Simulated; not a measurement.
Results of a calculation; reference values are marked as such.
Db, configuration [Rn] 5f14 6d5 (not the ground configuration).

Level of theory: scalar-relativistic Kohn-Sham, BLYP, spin-polarised, spherical densities, finite nucleus; open shells are filled with parallel spins first (spin-orbit coupling, left out, can overturn this in heavy ions); Fermi nuclear charge, rms radius 5.96 fm (estimated from 0.836 A^(1/3) + 0.57 fm) (a radial shooting solver on a logarithmic mesh with Libxc functionals).

Energy parts (hartree):
total: -39449.5290
kinetic: 49652.8218
electron-nucleus: -102855.9722
Hartree: 14358.5421
exchange-correlation: -604.9207

Orbitals (lengths in bohr, moments of r in powers of bohr; <r^-3> diverges for s and p1/2; r(90%) holds 90 % of the orbital's charge):
orbital,occ.,eigenvalue (hartree),r(90%),<r^-3>,<r>
1s up,1,-5940.098,0.0208,-,0.01105
1s down,1,-5940.099,0.0208,-,0.01105
2s up,1,-1172.286,0.0730,-,0.04635
2s down,1,-1172.283,0.0730,-,0.04635
2p up,3,-918.8522,0.0743,85380,0.04520
2p down,3,-918.8499,0.0743,85380,0.04520
3s up,1,-308.0524,0.177,-,0.1202
3s down,1,-308.0518,0.177,-,0.1202
3p up,3,-239.6889,0.192,21850,0.1279
3p down,3,-239.6884,0.192,21850,0.1279
3d up,5,-192.2588,0.181,2103,0.1173
3d down,5,-192.2574,0.181,2103,0.1173
4s up,1,-84.39174,0.368,-,0.2572
4s down,1,-84.38992,0.368,-,0.2572
4p up,3,-62.19828,0.408,6149,0.2835
4p down,3,-62.19664,0.408,6149,0.2835
4d up,5,-44.12349,0.431,552.7,0.2927
4d down,5,-44.12152,0.431,552.7,0.2927
4f up,7,-26.44714,0.428,128.8,0.2806
4f down,7,-26.44534,0.428,128.8,0.2806
5s up,1,-20.15704,0.725,-,0.5153
5s down,1,-20.15254,0.725,-,0.5154
5p up,3,-12.92204,0.836,1659,0.5893
5p down,3,-12.91833,0.836,1659,0.5893
5d up,5,-6.56978,0.976,127.5,0.6745
5d down,5,-6.56629,0.976,127.5,0.6743
5f up,7,-0.77793,1.42,17.90,0.9054
5f down,7,-0.76469,1.40,18.10,0.8974
6s up,1,-3.00030,1.58,-,1.114
6s down,1,-2.97573,1.57,-,1.109
6p up,3,-1.29744,2.07,258.1,1.429
6p down,3,-1.24706,2.05,265.7,1.416
6d up,5,-0.09241,4.38,6.365,2.695

The highest occupied level is 6d up at -2.515 eV. The spin density at the nucleus is -79.20 e/bohr^3 (1s -0.24, 2s -3.87, 3s 1.52, 4s 2.15, 5s 0.95, 6s -79.72).

Time and hardware: the calculation behind this took 0.39 s of wall time on one thread (processor not recorded).
